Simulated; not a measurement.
Here is a job for the program.
Input:
```yaml
crystal:
  periodic: [false, false, false]
  atoms:
    - {symbol: Si, position_ang: [-0.00000000, -0.00000000, -1.52906762]}
    - {symbol: Br, position_ang: [0.00000000, 0.00000000, 0.61162705]}
basis:
  gaussian:
    orbitals: cc-pVDZ
hamiltonian:
  xc: hf
total_charge: 1
```

What does this run give for the number of basis functions, total energy?


| Quantity | Value |
|---|---|
| number of basis functions | 45 |
| total energy | -2861.0468 Eh |
